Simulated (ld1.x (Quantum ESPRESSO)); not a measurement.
# Logarithmic derivatives: astatine, ultrasoft

| Property | Result |
| --- | --- |
| Element | astatine |
| Generator | ld1.x (Quantum ESPRESSO) 7.5 |
| Type | ultrasoft |
| Functional | PBE |
| Relativity | scalar-relativistic |
| Frozen core | [Xe] 4f14 5d10 |
| Valence charge | 7 |
| Reference configuration | 6s2 6p5 |
| Partial waves | 6s (bound): rcut 1.40, rcutus 1.90 bohr; 6s channel at -0.85 Ry: rcut 1.40, rcutus 1.90 bohr; 6p (bound): rcut 1.75, rcutus 2.20 bohr; 6p channel at 0.1 Ry: rcut 1.75, rcutus 2.20 bohr |
| Local potential | all-electron potential smoothed inside 1.55 bohr (lloc = -1) |
| Core correction | none |
| Augmentation charge | built from norm-conserving waves at rcut, not smoothed further |

The phase is arctan(r·u′/u) with u = r·R(r), unwrapped; energies in Ry, scanned from -3 to 5 Ry. A pole is an energy at which the radial function vanishes at the test radius. The pseudo phase is shifted by a multiple of π to meet the all-electron one at the reference energy, and phase errors are pseudo minus all-electron; the curves can meet again beyond the range given. Levels narrower than the energy grid can be missing from the lists of poles.

```tsv
channel	radius (bohr)	reference energy (Ry)	poles, all-electron	poles, pseudo	unbroken range about the reference energy with phases within 0.05 rad	phase error 1 Ry above the reference energy (rad)
s	2.40	-1.42	-0.08	-0.08	below 3.7	-0.000
p	2.40	-0.49	2.03	2.04	the whole range	-0.001
```

Note: ghost states, extra bound levels that the all-electron valence spectrum of the same l lacks: s at -102.1 eV, d at -26.8 eV. A true bound ghost makes a file unfit for plane-wave use.

Phases in the p channel:

```tsv
E (Ry)	all-electron	pseudo
-3.00	1.257	1.256
-2.52	1.206	1.206
-2.04	1.126	1.125
-1.56	0.980	0.979
-1.08	0.651	0.650
-0.60	-0.150	-0.151
-0.12	-0.940	-0.940
0.36	-1.263	-1.263
0.84	-1.409	-1.409
1.32	-1.493	-1.492
1.80	-1.549	-1.548
2.28	-1.592	-1.591
2.76	-1.628	-1.627
3.24	-1.662	-1.659
3.72	-1.696	-1.693
4.20	-1.735	-1.729
4.68	-1.782	-1.773
```

Time and hardware: the run behind this took 1.4 s of wall time on one thread (processor not recorded).
